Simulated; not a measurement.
Values are calculated unless marked as measured or tabulated.
Task: Hs III, configuration [Rn] 5f14 6d5 7s1. Code: a radial shooting solver on a logarithmic mesh with Libxc functionals. Model: non-relativistic Kohn-Sham, r2SCAN, spin-polarised, spherical densities, point nucleus; open shells are filled with parallel spins first (spin-orbit coupling, left out, can overturn this in heavy ions); meta-GGA in the generalised Kohn-Sham scheme; relativity is left out, which matters for an element this heavy. Some entries of the table are withheld. Estimate them.

| orbital | occ. | eigenvalue (hartree) | r(max) (bohr) | <1/r> (bohr^-1) |
|---|---|---|---|---|
| 1s down | 1 | -5155.492 | 0.009293 | 107.4 |
| 1s up | 1 | -5155.492 | 0.009293 | 107.4 |
| 2s up | 1 | -925.8122 | 0.05004 | 25.66 |
| 2s down | 1 | -925.8006 | 0.05004 | 25.66 |
| 2p up | 3 | -900.2367 | 0.03867 | 25.70 |
| 2p down | 3 | -900.2283 | 0.03867 | 25.70 |
| 3s up | 1 | -247.1285 | 0.1339 | 10.26 |
| 3s down | 1 | -247.1262 | 0.1339 | 10.26 |
| 3p up | 3 | -234.1978 | 0.1250 | 10.22 |
| 3p down | 3 | -234.1956 | 0.1250 | 10.22 |
| 3d up | 5 | -210.0527 | 0.09692 | 10.19 |
| 3d down | 5 | -210.0469 | 0.09692 | 10.19 |
| 4s up | 1 | -68.78434 | 0.2858 | 4.807 |
| 4s down | 1 | -68.78145 | 0.2858 | 4.807 |
| 4p up | 3 | -62.45529 | 0.2814 | 4.734 |
| 4p down | 3 | -62.45120 | 0.2814 | 4.734 |
| 4d up | 5 | -50.58575 | 0.2675 | 4.601 |
| 4d down | 5 | -50.57900 | 0.2675 | 4.601 |
| 4f up | 7 | -33.93949 | 0.2207 | 4.412 |
| 4f down | 7 | -33.93254 | 0.2207 | 4.412 |
| 5s up | 1 | -16.74220 | 0.5646 | 2.333 |
| 5s down | 1 | -16.72880 | 0.5648 | 2.332 |
| 5p up | 3 | -14.01598 | 0.5747 | 2.249 |
| 5p down | 3 | -14.00308 | 0.5749 | 2.247 |
| 5d up | 5 | -9.09614 | 0.5966 | 2.067 |
| 5d down | 5 | -9.08259 | 0.5969 | 2.066 |
| 6s up | 1 | -3.12854 | 1.171 | 1.014 |
| 6s down | 1 | -3.01578 | 1.163 | 1.030 |
| 5f up | 7 | -2.94664 | 0.6481 | 1.697 |
| 5f down | 7 | -2.92179 | 0.6480 | 1.704 |
| 6p up | 3 | -2.28740 | 1.255 | 0.9203 |
| 6p down | 3 | -2.15420 | 1.243 | 0.9384 |
| 6d up | 5 | -1.00591 | 1.530 | (1) |
| 6d down | 0 | -0.82555 | 1.494 | (2) |
| 7s up | 1 | -0.70249 | 2.732 | 0.4190 |

Result: 
(1) 6d up <1/r> (bohr^-1): 0.6996
(2) 6d down <1/r> (bohr^-1): 0.7185

Cost: the run behind this took 0.27 s on one thread (processor not recorded).
